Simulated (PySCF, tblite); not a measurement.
Compound: C₈H₁₁FO.
Numbering: `[CH2:1]=[CH:2][C@@H:3]1[CH2:4][CH2:5][C@@H:6]([C:7](=[O:8])[F:9])[CH2:10]1` (hydrogens: H11, H12 on C1; H13 on C2; H14 on C3; H15, H16 on C4; H17, H18 on C5; H19 on C6; H20, H21 on C10)

Computed geometry: GFN2-xTB, gas phase.

(1) List the bond lengths, angles and torsions at this level.

## Answers

(1) 
```csv
bond,length (Å)
C1=C2,1.319
C2–C3,1.495
C3–C4,1.547
C4–C5,1.538
C5–C6,1.530
C6–C7,1.494
C7=O8,1.179
C7–F9,1.372
C6–C10,1.536
C3–C10,1.535
C1–H11,1.077
C1–H12,1.078
C2–H13,1.083
C3–H14,1.093
C4–H15,1.088
C4–H16,1.090
C5–H17,1.089
C5–H18,1.090
C6–H19,1.093
C10–H20,1.091
C10–H21,1.089
```

A selection of angles:
```csv
angle,degrees
C1–C2–C3,124.7
C2–C3–C4,112.3
C2–C3–C10,112.0
C4–C3–C10,104.7
C3–C4–C5,107.0
C4–C5–C6,105.4
C5–C6–C7,111.3
C5–C6–C10,103.5
C7–C6–C10,109.5
C6–C7–O8,131.0
C6–C7–F9,110.3
O8–C7–F9,118.7
C3–C10–C6,103.7
```

Torsions: C1–C2–C3–C4 -122° (anticlinal); C2–C3–C4–C5 -135° (anticlinal); C3–C4–C5–C6 -12° (synperiplanar); C4–C5–C6–C7 -85° (synclinal); C5–C6–C7–O8 4° (synperiplanar); C5–C6–C10–C3 -40° (synclinal); C2–C3–C10–C6 155° (antiperiplanar).

Of the pairs four or more bonds apart, O8···H17 is among the closest relative to their van der Waals radii: 2.59 Å, 95 % of the sum of Bondi's values. The 8 C–C bonds span 1.319 Å (C1=C2, drawn double) to 1.547 Å (C3–C4, drawn single), a spread of 0.228 Å. The 5-membered ring C3–C4–C5–C6–C10 has internal angles of 103.5° to 107.0°; it is puckered, 0.17 Å rms from its mean plane, widest ring torsion 40°.

Point group: C1 (no symmetry element, even within 0.4 Å). GFN2-xTB frequencies show an imaginary mode (33i cm⁻¹), so the point is no minimum at that level.

Timing: one of the runs behind this, the PBE0/pcSseg-1 NMR shielding run (21 atoms in its input), took 42 s (wall time) on one thread (processor not recorded).
